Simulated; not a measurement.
Values are calculated unless marked as measured or tabulated.
Ionisation ladder of californium, from Cf I to Cf XXII. Each ion is in the ground configuration listed by NIST, and IE = E(next ion) - E(this ion). Code: a radial shooting solver on a logarithmic mesh with Libxc functionals. Model: Dirac Kohn-Sham, exchange-only PBE, spin-unpolarised, spherical densities, finite nucleus; open shells fill j = l - 1/2 first; Fermi nuclear charge, rms radius 5.84 fm (estimated from 0.836 A^(1/3) + 0.57 fm).

species	configuration	IE, Delta-SCF (eV)	<r> HOMO (bohr)	IE, NIST (eV)	kind	error (eV)
Cf I	[Rn] 5f10 7s2	6.032	1.25	6.282	exp.	-0.250
Cf II	[Rn] 5f10 7s1	11.896	1.24	12.0	semi-emp.	-0.104
Cf III	[Rn] 5f10	22.992	1.22	22.4	semi-emp.	+0.592
Cf IV	[Rn] 5f9	38.007	1.15	37.7	semi-emp.	+0.307
Cf V	[Rn] 5f8	54.479	1.10	52	theory	+2.579
Cf VI	[Rn] 5f7	72.172	1.06	75	theory	-2.828
Cf VII	[Rn] 5f6	93.118	1.01	91	theory	+2.118
Cf VIII	[Rn] 5f5	113.09	0.982	113	theory	+0.2
Cf IX	[Rn] 5f4	135.20	1.45	133	theory	+2.2
Cf X	[Hg] 5f7 6p2	137.51	1.00	152	theory	-14.5
Cf XI	[Hg] 5f6 6p2	161.16	0.962	178	theory	-16.8
Cf XII	[Hg] 5f5 6p2	183.49	0.940	201	theory	-17.5
Cf XIII	[Hg] 5f4 6p2	206.60	0.919	225	theory	-18.4
Cf XIV	[Hg] 5f3 6p2	238.11	0.900	247	theory	-8.9
Cf XV	[Hg] 5f3 6p1	256.88	0.890	265	theory	-8.1
Cf XVI	[Hg] 5f3	272.63	0.880	286	theory	-13.4
Cf XVII	[Hg] 5f2	298.14	0.864	310	theory	-11.9
Cf XVIII	[Hg] 5f1	324.29	0.849	334	theory	-9.7
Cf XIX	[Hg]	372.97	1.08	368	theory	+5.0
Cf XX	[Xe] 4f14 5d10 6s1	394.24	1.07	390	theory	+4.2
Cf XXI	[Xe] 4f14 5d10	534.72	0.726	536	theory	-1.3
Cf XXII	[Xe] 4f14 5d9	565.76	0.719	566	theory	-0.2

Reference values: NIST Atomic Spectra Database (exp. = measured, semi-emp. = semi-empirical, theory = theoretical value adopted there). Errors are taken from the NIST values before rounding. The ionisation energy per charge of the ion left behind rises most, in proportion, at Cf XXI ([Xe] 4f14 5d10), from 19.712 to 25.463 eV. Against the entries that are not theoretical the mean signed error is -0.3 % and the largest -4.0 %. Spin polarisation and multiplet splitting are left out, so open shells lie too high by an amount that depends on their filling.

Beside tabulated values, note that spin-unpolarised runs miss the spin-polarisation part of the exchange energy of open shells.

Time and hardware: 23 timed runs behind this took 0.16 to 0.23 s of wall time each (median 0.19 s), on one thread (processor not recorded).
